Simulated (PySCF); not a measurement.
Ga(NCO)3: computed shieldings and shifts

Ga(NCO)3, C3GaN3O3, point group C1.

Geometry:
```tsv
atom	x (Å)	y (Å)	z (Å)
Ga1	-0.026	-0.015	-0.024
N2	1.764	0.006	-0.047
C3	2.963	-0.022	-0.051
O4	4.129	-0.044	-0.056
N5	-0.930	1.530	-0.038
C6	-1.426	2.622	-0.019
O7	-1.918	3.679	-0.004
N8	-0.906	-1.572	0.001
C9	-1.483	-2.621	0.084
O10	-2.043	-3.641	0.159
```

GIAO calculations in PySCF on the PBE0-D3(BJ)/def2-SVP structure: isolated species, non-relativistic, equivalent atoms averaged; basis pcSseg-1 (pcSseg-2 on Ga).

(1) Give the isotropic shieldings (ppm) with B3LYP, PBE, PBE0.

(2) And the chemical shifts, against references computed in the same way?

(3) Which part of the shielding of Ga1 depends on the functional?

Results:

(1) 
| atoms | environment | B3LYP | PBE | PBE0 |
| --- | --- | --- | --- | --- |
| Ga1 | Ga bonded to 3 N | 1576 | 1539 | 1595 |
| O4/O7/O10 | oxygen bonded to C | 191.4 | 187.3 | 193.6 |
| N2/N5/N8 | nitrogen bonded to C, Ga | 218.5 | 214.2 | 222.6 |
| C3/C6/C9 | carbon bonded to N, O | 53.9 | 59.4 | 57.8 |
| HOMO–LUMO gap (eV) | – | 6.45 | 4.78 | 6.99 |

(2) 
| atoms | nucleus, reference | B3LYP | PBE | PBE0 |
| --- | --- | --- | --- | --- |
| Ga1 | 71Ga, [Ga(H2O)6]3+ | 223 | 208 | 222 |
| O4/O7/O10 | 17O, H2O | 142.7 | 147.3 | 141.0 |
| N2/N5/N8 | 15N, NH3 | 45.1 | 50.9 | 43.1 |
| C3/C6/C9 | 13C, TMS | 125.4 | 120.7 | 126.6 |

(3) Diamagnetic: B3LYP 2643, PBE 2644, PBE0 2643 ppm; paramagnetic: B3LYP -1067, PBE -1105, PBE0 -1047 ppm. The diamagnetic part, set mainly by inner electrons, hardly moves; the paramagnetic part goes with low-lying magnetically allowed excitations and carries the spread.

Relativistic effects, spin–orbit coupling among them, are left out; they matter for Ga and for the light atoms bonded to it. Experimental scales use liquid or dissolved standards, which lie at an offset from isolated NH3 (liquid NH3: subtract about 20 ppm) and H2O (liquid H2O: subtract about 36 ppm).

Wall times with 10 atoms in the input: B3LYP/pcSseg-1 Ga:pcSseg-2 NMR shielding, 28 s; PBE/pcSseg-1 Ga:pcSseg-2 NMR shielding, 34 s; PBE0/pcSseg-1 Ga:pcSseg-2 NMR shielding, 37 s. They ran on one thread of Arm Neoverse V2. The times give a sense of scale, and aren't a controlled comparison. The hosts were shared with other jobs, which can slow a run.
